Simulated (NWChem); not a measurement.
```
                      SMILES         formula  geometry optimised at
-  -------------------------  --------------  ---------------------
A                       NCCN          C2H8N2    PBE-D3(BJ)/def2-SVP
B                 Cl[SiH2]Cl         SiH2Cl2          PBE0/def2-SVP
C  [SiH3][SiH]([SiH3])[SiH3]          Si4H10    PBE-D3(BJ)/def2-SVP
D                   Cl[Si]Cl  SiCl2, singlet  PBE0-D3(BJ)/def2-TZVP
```

**Question.** Rank by solvation free energy in water, lowest first, as NWChem gives it at PBE0/6-31G* with SMD on gas-phase geometries. Flexible species stand in one conformer each, which need not be the lowest.

**Answer.** A (-8.8 kcal/mol), D (-1.1 kcal/mol), B (0.0 kcal/mol), C (5.1 kcal/mol)
